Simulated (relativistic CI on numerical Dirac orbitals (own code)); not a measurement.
## Calculated levels, Ts⁶⁹⁺

Calculated at this level of theory: Dirac-Coulomb-Breit CI, orbitals from a KLI potential per configuration, a model potential for QED, unscaled Slater integrals (own radial code, finite nucleus).

CI space (outside the closed core [Ar] 3d10): 4s2 4p6 4d10 4f2, 4s2 4p6 4d9 4f3, 4s2 4p6 4d10 4f 5s, 4s2 4p5 4d10 4f3, 4s2 4p6 4d10 5s2, 4s2 4p6 4d10 4f 5p, 4s2 4p6 4d9 4f2 5s, 4s 4p6 4d10 4f3, 4s2 4p6 4d10 5s 5p, 4s2 4p6 4d9 4f 5s2, 4s2 4p6 4d10 4f 5d, 4s2 4p6 4d9 4f2 5p, 4s2 4p6 4d10 5s 5d, 4s2 4p6 4d10 5p2, 4s2 4p6 4d10 4f 5f, 4s2 4p6 4d9 4f 5s 5p. Levels of other configurations are missing.

The lowest level is 4s2 4p6 4d10 4f2 3H_4, with 77 % of that term; Hund's rules for 4s2 4p6 4d10 4f2 give 3H with J = 4, in agreement.

```
No.     Configuration  Term   J   E (eV)    %  Next component (%)        jj configuration (%)
  1  4s2 4p6 4d10 4f2    3H   4    0.000   77               20 1G               4f5/2^2 (100)
  2  4s2 4p6 4d10 4f2    3F   2    7.376   63               32 1D                4f5/2^2 (99)
  3  4s2 4p6 4d10 4f2    3P   0   26.515   66               33 1S                4f5/2^2 (99)
  4  4s2 4p6 4d10 4f2    3H   5   56.977  100                               4f5/2 4f7/2 (100)
  5  4s2 4p6 4d10 4f2    1G   4   60.465   42               38 3F           4f5/2 4f7/2 (100)
  6  4s2 4p6 4d10 4f2    3F   3   61.193  100                               4f5/2 4f7/2 (100)
  7  4s2 4p6 4d10 4f2    1I   6   69.659   76               24 3H            4f5/2 4f7/2 (99)
  8  4s2 4p6 4d10 4f2    3P   2   70.104   53               28 3F            4f5/2 4f7/2 (99)
  9  4s2 4p6 4d10 4f2    3P   1   75.603  100                               4f5/2 4f7/2 (100)
 10  4s2 4p6 4d10 4f2    3H   6  117.929   76               24 1I                4f7/2^2 (99)
 11  4s2 4p6 4d10 4f2    3F   4  119.385   59               37 1G               4f7/2^2 (100)
 12  4s2 4p6 4d10 4f2    1D   2  129.686   49               42 3P               4f7/2^2 (100)
 13  4s2 4p6 4d10 4f2    1S   0  148.380   66               33 3P                4f7/2^2 (99)
 14      4d9 4f3(2H°)   3G°   4  419.295   22              20 5H°        4d5/2^5 4f5/2^3 (99)
 15      4d9 4f3(4I°)   5H°   3  421.568   34              26 3G°        4d5/2^5 4f5/2^3 (96)
 16      4d9 4f3(4I°)   5G°   2  422.696   60              33 3F°        4d5/2^5 4f5/2^3 (97)
 17      4d9 4f3(2H°)   3H°   5  423.157   23              21 3I°        4d5/2^5 4f5/2^3 (98)
 18      4d9 4f3(4I°)   3L°   7  425.763   33              21 3K°        4d5/2^5 4f5/2^3 (99)
 19      4d9 4f3(4I°)   3K°   6  425.954   25              22 3I°        4d5/2^5 4f5/2^3 (99)
 20      4d9 4f3(2D°)   3D°   2  427.956   29              18 3P°        4d5/2^5 4f5/2^3 (98)
 21      4d9 4f3(2D°)   3P°   1  430.929   28              19 5D°        4d5/2^5 4f5/2^3 (97)
 22      4d9 4f3(2D°)   3G°   4  433.177   27              18 3F°        4d5/2^5 4f5/2^3 (98)
 23      4d9 4f3(2D°)   3F°   3  435.984   26              23 3D°        4d5/2^5 4f5/2^3 (98)
 24      4d9 4f3(2F°)   3P°   0  440.132   49              44 5D°        4d5/2^5 4f5/2^3 (97)
 25      4d9 4f3(2F°)   3F°   3  446.096   24              16 5G°        4d5/2^5 4f5/2^3 (97)
 26      4d9 4f3(2F°)   3H°   5  446.713   25              18 3I°        4d5/2^5 4f5/2^3 (98)
 27      4d9 4f3(2F°)   3P°   1  448.718   25              19 5D°        4d5/2^5 4f5/2^3 (96)
 28      4d9 4f3(2F°)   3D°   2  450.279   23              16 3F°        4d5/2^5 4f5/2^3 (97)
 29      4d9 4f3(2F°)   3G°   4  451.071   23              20 3H°        4d5/2^5 4f5/2^3 (98)
 30      4d9 4f3(4I°)   5H°   5  473.471   39              16 3G°  4d5/2^5 4f5/2^2 4f7/2 (99)
 31      4d9 4f3(2G°)   3F°   4  476.710   22              15 5D°  4d5/2^5 4f5/2^2 4f7/2 (98)
 32      4d9 4f3(4I°)   5L°   8  477.048   45              30 3L°  4d5/2^5 4f5/2^2 4f7/2 (99)
 33      4d9 4f3(4I°)   5I°   6  477.340   38              19 5H°  4d5/2^5 4f5/2^2 4f7/2 (98)
 34      4d9 4f3(4I°)   5G°   3  477.720   27              17 3G°  4d5/2^5 4f5/2^2 4f7/2 (99)
 35      4d9 4f3(2K°)   3H°   4  478.442   35              34 5G°  4d5/2^5 4f5/2^2 4f7/2 (97)
 36      4d9 4f3(4I°)   5G°   3  478.638   29              19 5F°  4d5/2^5 4f5/2^2 4f7/2 (97)
 37      4d9 4f3(4I°)   5K°   7  478.665   41              18 3I°  4d5/2^5 4f5/2^2 4f7/2 (99)
 38      4d9 4f3(4I°)   3I°   5  481.148   31              24 3G°  4d5/2^5 4f5/2^2 4f7/2 (99)
 39      4d9 4f3(4F°)   5D°   2  483.075   32              23 5P°  4d5/2^5 4f5/2^2 4f7/2 (97)
 40      4d9 4f3(2K°)   3M°   9  483.395   35              23 1M°  4d5/2^5 4f5/2^2 4f7/2 (99)
 41      4d9 4f3(2G°)   3F°   3  483.465   30              19 3D°  4d5/2^5 4f5/2^2 4f7/2 (97)
 42      4d9 4f3(2K°)   3H°   4  483.626   28              21 1G°  4d5/2^5 4f5/2^2 4f7/2 (98)
 43      4d9 4f3(4I°)   3K°   6  484.084   30              29 3H°  4d5/2^5 4f5/2^2 4f7/2 (99)
 44      4d9 4f3(4F°)   5G°   5  484.522   30              19 3G°  4d5/2^5 4f5/2^2 4f7/2 (98)
 45      4d9 4f3(2K°)   3M°  10  485.256   37              30 3N°  4d5/2^5 4f5/2^2 4f7/2 (99)
 46      4d9 4f3(4F°)   3F°   2  485.357   27              13 5S°  4d5/2^5 4f5/2^2 4f7/2 (99)
 47      4d9 4f3(4I°)   3L°   7  485.406   34              33 3I°  4d5/2^5 4f5/2^2 4f7/2 (99)
 48      4d9 4f3(2K°)   3H°   5  486.040   28              26 3I°  4d5/2^5 4f5/2^2 4f7/2 (98)
 49      4d9 4f3(2P°)   3F°   4  486.355   28              22 5G°  4d5/2^5 4f5/2^2 4f7/2 (98)
 50      4d9 4f3(4I°)   5G°   2  486.620   30              25 3F°  4d5/2^5 4f5/2^2 4f7/2 (96)
 51      4d9 4f3(2K°)   3I°   6  487.417   33              26 3H°  4d5/2^5 4f5/2^2 4f7/2 (98)
 52      4d9 4f3(4D°)   3P°   0  487.809   45              36 5D°  4d5/2^5 4f5/2^2 4f7/2 (97)
 53      4d9 4f3(2G°)   3I°   7  487.856   40              33 3K°  4d5/2^5 4f5/2^2 4f7/2 (97)
 54      4d9 4f3(4S°)   3D°   1  488.223   32              30 5D°  4d5/2^5 4f5/2^2 4f7/2 (99)
 55      4d9 4f3(2H°)   3K°   8  488.422   36              36 3L°  4d5/2^5 4f5/2^2 4f7/2 (99)
 56      4d9 4f3(2K°)   1I°   6  488.626   26              22 3K°  4d5/2^5 4f5/2^2 4f7/2 (98)
 57      4d9 4f3(4F°)   3H°   4  489.152   29              27 3F°  4d5/2^5 4f5/2^2 4f7/2 (99)
 58      4d9 4f3(4F°)   3G°   3  490.218   21              19 3D°  4d5/2^5 4f5/2^2 4f7/2 (98)
 59      4d9 4f3(4S°)   3D°   2  491.329   31              20 1D°  4d5/2^5 4f5/2^2 4f7/2 (99)
 60      4d9 4f3(2G°)   3I°   6  491.563   25              23 1I°  4d5/2^5 4f5/2^2 4f7/2 (98)
 61      4d9 4f3(2K°)   3H°   5  492.561   31              22 3I°  4d5/2^5 4f5/2^2 4f7/2 (97)
 62      4d9 4f3(4F°)   3F°   2  493.597   40              20 3D°  4d5/2^5 4f5/2^2 4f7/2 (99)
 63      4d9 4f3(2K°)   1L°   8  494.008   35              23 3L°  4d5/2^5 4f5/2^2 4f7/2 (98)
 64      4d9 4f3(2G°)   3D°   1  494.937   48              23 5D°  4d5/2^5 4f5/2^2 4f7/2 (99)
 65      4d9 4f3(2I°)   3G°   3  495.714   37              15 1F°  4d5/2^5 4f5/2^2 4f7/2 (98)
 66      4d9 4f3(2I°)   3H°   4  496.475   30              22 3G°  4d5/2^5 4f5/2^2 4f7/2 (98)
 67      4d9 4f3(2D°)   3S°   1  496.523   25              19 5D°  4d5/2^5 4f5/2^2 4f7/2 (97)
 68      4d9 4f3(4G°)   5I°   6  496.577   37              28 3I°  4d5/2^5 4f5/2^2 4f7/2 (99)
 69      4d9 4f3(4G°)   5D°   0  497.355   57              26 3P°  4d5/2^5 4f5/2^2 4f7/2 (98)
 70      4d9 4f3(4F°)   5F°   4  498.344   21              18 5G°  4d5/2^5 4f5/2^2 4f7/2 (97)
```

Energies count from the lowest computed level; ° marks odd parity. Percentages are summed over parent terms; the parents shown are those of the largest component, closed shells are left out there. Filled j subshells are mostly left out of the jj labels.

The mean weight of the leading LS term, summed over parents, in these 70 levels is 39 %, and that of the leading jj configuration (from the same eigenvectors) 98 %, so jj coupling describes them better and the LS labels are nominal.

At this charge energies of transitions that change n are usually good to better than 1 %, and those within a shell (Δn = 0) to a few per cent.

LS names give the leading component of a level, which can be under half, so a name can repeat, a term be missing and a line seem to break the LS rules.

Timing: the run behind this took 2.3 s (wall time) on one thread (processor not recorded).
